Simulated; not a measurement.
Values are calculated unless marked as measured or tabulated.
Pt23+, 55 electrons, occupied as [Kr] 4d10 4f9 (the NIST ground configuration). Level of theory: Dirac Kohn-Sham, revPBE, spin-unpolarised, spherical densities, finite nucleus; open shells fill j = l - 1/2 first; Fermi nuclear charge, rms radius 5.427 fm (a radial shooting solver on a logarithmic mesh with Libxc functionals).

Normalised radial functions P(r) = r R(r) (large component), r in bohr:

r           4p3/2
0.002097   0.0137
0.002731   0.0221
0.003528   0.0349
0.004593   0.0556
0.005981   0.0872
0.007788   0.1344
0.01014    0.2027
0.0131     0.2931
0.01706    0.4120
0.02221    0.5478
0.02892    0.6728
0.03766    0.7334
0.04904    0.6517
0.06335    0.3662
0.08249   -0.1449
0.1074    -0.7266
0.1399    -1.0490
0.1821    -0.7605
0.2371     0.1728
0.3063     1.2273
0.3989     1.7712
0.5194     1.4962
0.6763     0.8090
0.8806     0.2699
1.147      0.0504
1.481      0.0049
1.929      0.0002
2.511      0.0000

4p3/2: eigenvalue -1111.5 eV, 2 radial nodes at r = 0.0772, 0.228 bohr, <r> = 0.437 bohr, 90 % of the charge inside 0.630 bohr.

Timing: the run behind this took 0.13 s (wall time) on one thread (processor not recorded).
